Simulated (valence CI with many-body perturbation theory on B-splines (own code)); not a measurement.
**Questions on Cn⁹⁸⁺**

Level of theory: configuration interaction combined with many-body perturbation theory (CI+MBPT): four valence electrons over a frozen Dirac-Fock core [Ne], radial functions for each j: 11 s, 11 p, 10 d, 8 f, 5 g, 2 h, with the one-electron correlation potential Σ1 (screened to all orders), the two-electron term Σ2, the three-electron term Σ3, Breit, model QED; selected single and double excitations, second order for the rest, scaled by the run's own slope (own B-spline code, finite nucleus).

The last digits are not significant, and no measured levels were compared; by estimate large intervals hold to a few tenths of a per cent, small ones and those within an open d or f shell to about a per cent. Among the levels kept, up to 890 cm⁻¹ of a level comes from second order outside the variational space, and about a tenth of that is noise between levels of different J, which matters for small intervals. The start configuration was taken from a lighter ion of the sequence.

Levels are named by their leading jj configuration (3d3/2^4 stands for four electrons in 3d with j = 3/2), which in mixed levels can hold well under half, so a name can repeat and another be missing.

Rates and lifetimes use the calculated energies. Strong lines usually hold to 10 to 20 %, long lifetimes can be off by a factor of two.

**Question.** What is the ground level?

**Answer.** (3s^2 3p1/2^2) J=0, composition 67 % 3s2 3p2 3P + 33 % 3s2 3p2 1S.

**Question.** What is the ionisation energy?

**Answer.** 19338 eV.

**Question.** Among levels below 771.91 Ry, which E1 lines absorb most strongly from the ground level?

**Answer.** to (3s^2 3p1/2 3d3/2) J=1 at 0.3593 nm, f = 1.93; to (3s 3p1/2^2 4p1/2) J=1 at 0.1314 nm, f = 0.287; to (3s^2 3p1/2 4d3/2) J=1 at 0.1184 nm, f = 0.285.

**Question.** Name the longest-lived excited levels whose lifetime is computed, and their main decay.

**Answer.** (3s^2 3p1/2 3p3/2) J=2 at 220.16 Ry lives 51.2 ps, mostly by E2 to (3s^2 3p1/2^2) J=0; (3s^2 3p1/2 3d3/2) J=2 at 246.62 Ry lives 30.2 ps, mostly by E1 to (3s^2 3p1/2 3p3/2) J=2.

**Question.** Where does the other parity begin?

**Answer.** At (3s 3p1/2^2 3p3/2) J=2, 243.53 Ry.

**Question.** How well does LS coupling describe the low levels?

**Answer.** Among the lowest 20 levels the leading LS term, summed over configurations, holds 58 % on average. For single configurations the figures are 54 % in LS and 91 % in jj coupling. Terms mix most in the J = 2 level at 315.65 Ry, where the leading one holds 27 %.

Time and hardware: the run behind this needed 2.2 min of wall time on one thread of Arm Neoverse V2. The host was shared with other jobs.
